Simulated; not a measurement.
`C[SiH2]BS` → `B[SiH](C)S`  (isomerisation)

Calculated with an electronic-structure code (gas phase, PBE0-D4/def2-TZVP geometries, no zero-point term in ΔE). CCSD(T)/CBS adds triple-zeta CCSD(T) − MP2 to the extrapolated MP2 energy (def2 sets, frozen cores). DFT in def2-TZVPP. One conformer a species, not always the lowest.

Problem. Is it downhill or uphill in electronic energy at CCSD(T)/CBS, and by how much? (Estimate.)

Solution. The program gave: Uphill: ΔE = +12.2 kcal/mol.

Problem. What do these levels give: LDA (SPW92), B2PLYP, PBE-QIDH, revPBE, CCSD(T)/def2-SVP, HF/CBS(def2)? (An estimate is asked.)

Solution. Computed: LDA (SPW92) 17.0, B2PLYP 13.0, PBE-QIDH 12.7, revPBE 14.3, CCSD(T)/def2-SVP 17.5, HF/CBS(def2) 8.7 kcal/mol.

Largest T1 diagnostic among the species: 0.014.

Leaving LDA and LC-ωPBE aside and taking each functional with its dispersion term where it has one, the values, not all of them listed here, spread over 3.4 kcal/mol, from BHLYP-D4 to PBE-D4. LDA lies +2.0 kcal/mol from PBE without D4. From BLYP to BHLYP (50 % exact exchange), in def2-TZVPP and without D4, ΔE moves by −2.5 kcal/mol. At CCSD(T), def2-SVP lies +5.4 kcal/mol from the extrapolated value and def2-TZVPP +0.8 kcal/mol.

Wall-clock times of runs on species here (11 atoms): PBE-D4/def2-TZVPP single point (2 runs), 2.6 to 7 s each; CCSD(T)/def2-TZVPP single point (2 runs), 4.4 to 13 min each. They ran on 2 threads of AMD EPYC 9B14 or Arm Neoverse N1. The hosts were shared, and the program was a development build.
